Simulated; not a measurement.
Reactions of `[CH3][Al]([Cl])[BH]O`.

Isolated molecules relaxed with PBE0-D4/def2-TZVP; ΔE leaves out vibrations. CCSD(T)/CBS adds triple-zeta CCSD(T) − MP2 to the extrapolated MP2 energy (def2 sets, frozen cores). This one scheme is used for every species. One conformer a species, not always the lowest. Close contacts that the SMILES don't draw, and that count in the energies: Cl···Al 2.60 Å in `O[B]([AlH2])CCl`.

Question: Order these by ΔE at CCSD(T)/CBS, lowest first. (Estimate.)
A. `[CH3][Al]([Cl])[BH]O` + CH₃SH → `C[S][Al]([CH3])[Cl]` + `BO`
B. `[CH3][Al]([Cl])[BH]O` + H₂ → `[CH3][AlH][BH]O` + HCl
C. `[CH3][Al]([Cl])[BH]O` + `C[SiH2]N` → `C[SiH2][Al]([CH3])[Cl]` + `NBO`
D. `[CH3][Al]([Cl])[BH]O` + `BC#C` → `BC#CBO` + `[CH3][AlH][Cl]`
E. `[CH3][Al]([Cl])[BH]O` + `CC(C)C` → `[CH3][Al]([CH3])[Cl]` + `CC(C)BO`
F. `[CH3][Al]([Cl])[BH]O` + `CO[SiH2][SiH3]` → `OBO[SiH2][SiH3]` + `[CH3][Al]([CH3])[Cl]`
G. `[CH3][Al]([Cl])[BH]O` → `O[B]([AlH2])CCl`
H. `[CH3][Al]([Cl])[BH]O` + `O[SiH3]` → `[CH3][Al]([Cl])[O][SiH3]` + `BO`

Answer: F (-2.89 eV), H (-2.10 eV), A (-1.57 eV), C (-1.11 eV), D (-0.94 eV), E (-0.75 eV), B (+1.73 eV), G (+2.29 eV).

Largest T1 diagnostic: 0.016, for `BC#CBO`.

Wall times of runs on species here (2 to 14 atoms): PBE0-D4/def2-TZVP relaxation (21 runs), 0.15 s to 4.4 min each; PBE0-D4/def2-TZVP vibrational analysis (17 runs), 0.15 s to 3.7 min each. They ran on 2 to 4 threads of various AMD EPYC, Arm Neoverse and Intel Xeon processors (where recorded). Some hosts were shared, so the times are rough. The program was a development build.
